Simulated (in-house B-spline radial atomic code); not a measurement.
Inner levels of moscovium as electrons are removed. A shift is the extra binding of the orbital against the neutral atom ([Rn] 5f14 6d10 7s2 7p3). The density at the nucleus is averaged over the nuclear charge. Computed with a B-spline radial code for spherical atoms: Dirac-Hartree-Fock, average of the configuration, finite nuclei.

For ions that NIST doesn't list, the configuration is carried over from the isoelectronic series.

```
   ion  configuration  shift of 1s1/2 (eV)  radius of 1s1/2 (bohr)  Σ<r²> (bohr²)  change of density at nucleus (bohr⁻³)
 Mc94+       [Ar] 3d3              9184.65               0.0093146        0.14801                                -543476
 Mc95+       [Ar] 3d2              9499.43               0.0093146        0.13605                                -526783
 Mc96+       [Ar] 3d1              9816.84               0.0093147         0.1243                                -509885
 Mc97+   [Ne] 3s2 3p6              10136.9               0.0093147        0.11277                                -492782
 Mc98+   [Ne] 3s2 3p5              10510.6               0.0093134       0.099579                                -540315
 Mc99+   [Ne] 3s2 3p4              10886.9               0.0093121       0.086564                                -588559
Mc100+   [Ne] 3s2 3p3              11265.7               0.0093108        0.07372                                -637525
Mc101+   [Ne] 3s2 3p2              11647.2               0.0093095       0.061044                                -687224
Mc102+   [Ne] 3s2 3p1              12031.2               0.0093082       0.048534                                -737666
Mc103+       [Ne] 3s2              12417.8               0.0093068       0.036188                                -788861
Mc104+       [Ne] 3s1              12817.7                0.009306       0.025415                           -1.62986e+06
Mc105+   [He] 2s2 2p6              13220.1                0.009305       0.014759                           -2.48171e+06
Mc106+   [He] 2s2 2p5              14139.1               0.0092996       0.012817                           -2.65963e+06
Mc107+   [He] 2s2 2p4                    ?                       ?              ?                                      ?
Mc108+   [He] 2s2 2p3              15998.1               0.0092885      0.0090432                            -3.0252e+06
Mc109+   [He] 2s2 2p2                    ?                       ?              ?                                      ?
Mc110+   [He] 2s2 2p1              17885.2               0.0092771       0.005411                           -3.40416e+06
Mc111+       [He] 2s2              18839.3               0.0092713      0.0036462                           -3.59883e+06
Mc112+       [He] 2s1              19789.5               0.0092705      0.0019377                           -6.78505e+06
Mc113+            1s2                    ?                       ?              ?                                      ?
Mc114+            1s1              23648.6               0.0092146     0.00012492                           -2.37484e+07
```

(1) Fill in the row of Mc107+.

(2) Fill in the row of Mc109+.

(3) Fill in the row of Mc113+.

Answers

(1) shift of 1s1/2 (eV): 15065.1; radius of 1s1/2 (bohr): 0.0092941; Σ<r²> (bohr²): 0.010912; change of density at nucleus (bohr⁻³): -2.84077e+06.

(2) shift of 1s1/2 (eV): 16938.1; radius of 1s1/2 (bohr): 0.0092828; Σ<r²> (bohr²): 0.0072097; change of density at nucleus (bohr⁻³): -3.21297e+06.

(3) shift of 1s1/2 (eV): 20745.6; radius of 1s1/2 (bohr): 0.0092648; Σ<r²> (bohr²): 0.00025257; change of density at nucleus (bohr⁻³): -1.00187e+07.

Run times: 22 timed runs behind this needed 0.09 to 2.9 s of wall time each (median 0.4 s), on one thread (processor not recorded).
